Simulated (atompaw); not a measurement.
## Reading a pseudo-wave (Po)

Columns: radius, all-electron u(r) and pseudo u(r) of the 6s shell (level -17.70 eV) of polonium in the configuration [Xe] 4f14 5d10 6s1.5 6p4.5; LDA (PW92), scalar-relativistic, PAW (atompaw) scheme, atompaw 4.2.0.5.

```tsv
r (bohr)	all-electron	pseudo
0.085	-0.0790	0.0848
0.169	-0.0828	0.1678
0.254	0.2465	0.2499
0.338	0.2305	0.3284
0.423	-0.0129	0.4043
0.508	-0.2598	0.4761
0.592	-0.4006	0.5422
0.677	-0.4223	0.6037
0.762	-0.3476	0.6593
0.846	-0.2137	0.7082
0.931	-0.0490	0.7513
1.015	0.1197	0.7874
1.100	0.2808	0.8175
1.185	0.4235	0.8411
1.269	0.5422	0.8582
1.354	0.6389	0.8696
1.438	0.7119	0.8751
1.523	0.7650	0.8754
1.608	0.7996	0.8707
1.692	0.8183	0.8615
1.777	0.8240	0.8480
1.862	0.8189	0.8307
1.946	0.8053	0.8101
2.031	0.7847	0.7861
2.115	0.7593	0.7595
2.200	0.7297	0.7297
```

(1) How many radial nodes do the two functions have?

(2) Where does each function peak?

(3) Is the pseudo-wave norm-conserving?

## Answers

(1) The all-electron 6s function has n − l − 1 = 5 (the table is too coarse to show those close to the nucleus); the pseudo-wave has 0, since the states of the same l below it are removed with the core.

(2) Outermost all-electron maximum near 1.78 bohr, pseudo maximum near 1.52 bohr (to the table’s step).

(3) No, it belongs to a PAW set: the norm inside the radius is not constrained, and the difference is carried by the augmentation charge.

Cost: the atompaw run behind this took 13 s of wall time on one thread (processor not recorded).
